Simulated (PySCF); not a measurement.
PySCF was given this input:
```python
from pyscf import gto, scf, dft

mol = gto.M(
    atom='''
C    -0.713838    0.053408   -0.146238
N     0.642680   -0.048026    0.156291
H    -1.303789   -0.827503    0.021658
H    -1.165170    1.013496    0.017364
H     1.189671    0.752329   -0.129768
H     1.063558   -0.922583   -0.125860
''',
    basis='cc-pvdz',
    charge=0,
    spin=1,
    verbose=4,
)

mf = dft.UKS(mol)
mf.xc = 'r2scan'
mf.kernel()
```

Problem. Give the Mulliken (on the basis functions themselves) charges in atom order at the level PySCF with R2SCAN/cc-pVDZ.

Solution. C1 -0.13, N2 -0.15, H3 0.04, H4 0.04, H5 0.10, H6 0.10

Problem. What is the computed HOMO energy (R2SCAN/cc-pVDZ)?

Solution. -3.09 eV

Problem. What is the computed total energy (R2SCAN/cc-pVDZ)?

Solution. -95.1457 Eh

Problem. Give the nuclear repulsion energy at the level R2SCAN/cc-pVDZ.

Solution. 37.2576 Eh

These values belong to the state on which the SCF converged, which isn't shown to be the lowest.
